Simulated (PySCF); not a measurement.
# At: excitation energy

At [Xe] 4f14 5d10 6s2 6p5 (2P) → At [Xe] 4f14 5d10 6s2 6p4 7s1 (4P), as a difference of total energies. Computed with PySCF 2.14 in aug-cc-pVQZ-PP with one added diffuse shell each of s, p, d, f, g type with ECP60MDF (8s8p6d4f3g, 117 functions), with a scalar-relativistic core potential. Correlated levels: valence: 5s2 5p6 5d10 frozen. The calculations carry no spin-orbit coupling.

| method | excitation energy (eV) |
| --- | --- |
| UHF | 5.546 |
| LDA | 6.204 |
| PBE | 6.015 |
| PBE0 | 6.112 |
| r2SCAN | 6.223 |
| r2SCANh | 6.224 |
| TPSSh | 6.247 |
| M06-2X | 6.078 |
| MP2 (valence) | 6.035 |
| SCS-MP2 (valence) | 6.165 |

How much does correlation contribute at MP2 (valence)?

6.035 − (5.546) = 0.489 eV, measured against UHF.

Spin-orbit coupling is strong in these open shells (close to jj coupling). The scalar numbers leave it out and a first-order estimate fails, so it can dominate the gap to the real levels.

The promoted electron is Rydberg-like, and one or two diffuse shells describe it only roughly, which tends to raise the upper state.
